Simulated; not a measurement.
Reactions of CH5BO2Si, SMILES `O=C([SiH3])BO`.

Isolated molecules relaxed with PBE0-D4/def2-TZVP; ΔE leaves out vibrations. CCSD(T)/CBS is the MP2 limit (def2-TZVPP, def2-QZVPP) plus CCSD(T) − MP2 in def2-TZVPP, frozen cores. This one scheme is used for every species, atoms too. Functionals use def2-TZVPP. No spin–orbit coupling; open shells (•) take unrestricted orbitals. Spin–orbit coupling would lower the free atoms: a little for B, C, O, Si. One conformer a species, not always the lowest.

```
                                                   reaction  r2SCAN-D4 (kcal/mol)  CCSD(T)/CBS(def2) (kcal/mol)
                          `O=C([SiH3])BO` → `O=CB(O)[SiH3]`                  -0.3                           0.0
              `O=C([SiH3])BO` → B• + C• + 5 H• + 2 O• + Si•                 906.7                         901.8
`O=C([SiH3])BO` + `B[SiH2]C` → `B[SiH2]BO` + `CC(=O)[SiH3]`                   4.4                           6.8
    `O=C([SiH3])BO` + `C=COCO` → `OBCO` + `C=COC(=O)[SiH3]`                 -21.2                         -18.9
```

Largest T1 diagnostic: 0.016, for `O=CB(O)[SiH3]`.

Wall times of runs on species here (9 to 12 atoms): PBE0-D4/def2-TZVPP single point (8 runs), 1.7 to 3.6 s each; PBE0-D4/def2-TZVP vibrational analysis (5 runs), 74 s to 3 min each. They ran on 2 to 4 threads of various Arm Neoverse and Intel Xeon processors (where recorded). Some hosts were shared, and the program was a development build.
